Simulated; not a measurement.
Results of a calculation; reference values are marked as such.
All-electron atom: Re4+ in [Xe] 4f14 5d3.

Code: a radial shooting solver on a logarithmic mesh with Libxc functionals. Model: Dirac Kohn-Sham, HCTH/407, spin-unpolarised, spherical densities, finite nucleus; open shells fill j = l - 1/2 first; Fermi nuclear charge, rms radius 5.3698 fm.

Energy parts (hartree):
total: -16721.3774
kinetic: 18896.7792
electron-nucleus: -41703.9742
Hartree: 6427.4779
exchange-correlation: -341.6603

Orbitals (lengths in bohr, moments of r in powers of bohr; r(max) is where P^2 peaks):
orbital  occ.  eigenvalue (hartree)   <1/r>   r(max)
1s1/2       2             -2629.777   88.67  0.01125
2s1/2       2             -457.4214   21.63  0.06474
2p1/2       2             -438.0093   21.60  0.04802
2p3/2       4             -385.1107   18.04  0.05496
3s1/2       2             -107.2305   7.943   0.1823
3p1/2       2             -98.52223   7.862   0.1705
3p3/2       4             -87.02407   6.939   0.1847
3d3/2       4             -72.33902   6.837   0.1444
3d5/2       6             -69.83765   6.620   0.1483
4s1/2       2             -23.70434   3.345   0.4130
4p1/2       2             -20.06090   3.236   0.4122
4p3/2       4             -17.37300   2.914   0.4421
4d3/2       4             -11.37276   2.704   0.4377
4d5/2       6             -10.87476   2.627   0.4471
4f5/2       6              -3.29903   2.192   0.4132
4f7/2       8              -3.20538   2.161   0.4180
5s1/2       2              -4.76912   1.318   0.9359
5p1/2       2              -3.65022   1.196   0.9978
5p3/2       4              -3.22825   1.087    1.078
5d3/2       3              -1.71709  0.8221    1.320
5d5/2       0              -1.67061  0.8002    1.352

The highest occupied level is 5d3/2 at -46.724 eV. The electron density at the nucleus is 1.545e+06 e/bohr^3. For comparison, the ionisation energy in NIST's Atomic Spectra Database is 52 eV (theoretical). In exact Kohn-Sham theory the highest level is minus the ionisation energy, but local and semilocal functionals leave it too shallow, through self-interaction and a potential that decays too fast; potentials with the right tail come closer. Summed over all electrons, <r^2> = 31.58 bohr^2, which gives a Langevin (diamagnetic) susceptibility term of -25 x 10^-6 cm^3/mol. The density falls to 0.001 e/bohr^3 at r = 3.16 bohr.

Beside tabulated values, note that spin-unpolarised runs miss the spin-polarisation part of the exchange energy of open shells.

Run time: the run behind this took 0.25 s of wall time on one thread (processor not recorded).
